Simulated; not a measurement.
Reactions of BF$_{2}$HO, SMILES `OB(F)F`.

Gas-phase electronic energies from the program, PBE0-D4/def2-TZVP geometries. CBS: MP2 limit from def2 TZ/QZ plus the TZ coupled-cluster correction, frozen cores. Small cases extrapolate CCSD(T) itself. DFT in def2-TZVPP. For Ge outer-core shells are correlated without core-valence functions, which leaves a few kJ/mol of doubt a bond. Scalar relativity is left out up to krypton. Each species was taken in one conformer, which may not be the lowest.

```tsv
reaction	PBE-D4 (kJ/mol)	CCSD(T)/CBS(def2) (kJ/mol)
`OB(F)F` + `[NH2][GeH3]` → `OB(F)[NH][GeH3]` + H–F	27	23
`OB(F)F` + CH₃OH → `COB(F)F` + H₂O	-2	-6
`OB(F)F` + `C=N` → `C=NB(O)F` + H–F	74	80
`OB(F)F` + NH₃ → `NB(F)F` + H₂O	14	15
`OB(F)F` + H₂ → `OBF` + H–F	114	115
`OB(F)F` + acetaldehyde → `O=CCB(F)F` + H₂O	117	120
`OB(F)F` + H₂S → `FB(F)S` + H₂O	59	68
`OB(F)F` + ethanol → `CCOB(F)F` + H₂O	-3	-8
```

Largest T1 diagnostic: 0.014, for `O=CCB(F)F`.

Extrapolated directly: `OB(F)F` + H₂ → `OBF` + H–F; `OB(F)F` + H₂S → `FB(F)S` + H₂O.

Wall-clock times of runs on species here: PBE0-D4/def2-TZVP vibrational analysis (17 runs), 0.15 s to 4.2 min each. They ran on 2 to 4 threads of various AMD EPYC, Arm Neoverse and Intel Xeon processors (where recorded). Some shared hosts; development build.
